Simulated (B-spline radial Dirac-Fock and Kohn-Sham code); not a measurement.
# Scattering functions of Zr³⁰⁺

System: the Zr³⁰⁺ ion, [He] 2s2 2p6.

Level of theory: Dirac-Fock orbitals of the configuration average with a finite nucleus; a radial B-spline solver. f₀ is the Fourier transform of the spherical electron density, S the Waller-Hartree incoherent function, and s = sin θ/λ.

| s (Å⁻¹) | f₀ | S |
| --- | --- | --- |
| 0 | 10.000 | 0.000 |
| 0.06 | 9.995 | 0.006 |
| 0.07 | 9.993 | 0.008 |
| 0.09 | 9.988 | 0.014 |
| 0.11 | 9.982 | 0.021 |
| 0.13 | 9.975 | 0.029 |
| 0.16 | 9.962 | 0.044 |
| 0.2 | 9.941 | 0.069 |
| 0.24 | 9.915 | 0.098 |
| 0.3 | 9.867 | 0.153 |
| 0.36 | 9.809 | 0.220 |
| 0.45 | 9.704 | 0.340 |
| 0.55 | 9.563 | 0.501 |
| 0.68 | 9.342 | 0.750 |
| 0.83 | 9.041 | 1.086 |
| 1.02 | 8.600 | 1.571 |
| 1.26 | 7.971 | 2.246 |
| 1.55 | 7.149 | 3.101 |
| 1.9 | 6.139 | 4.107 |
| 2.34 | 4.952 | 5.230 |
| 2.87 | 3.761 | 6.301 |
| 3.53 | 2.700 | 7.229 |
| 4.34 | 1.927 | 7.944 |

f₀ starts at the number of electrons, 10, and has fallen to half at s ≈ 2.32 Å⁻¹. The sum of ⟨r²⟩ over the electrons is 0.2022 bohr².

Values without a named source are computed, but for edge energies of neutral atoms, which are taken from tables.
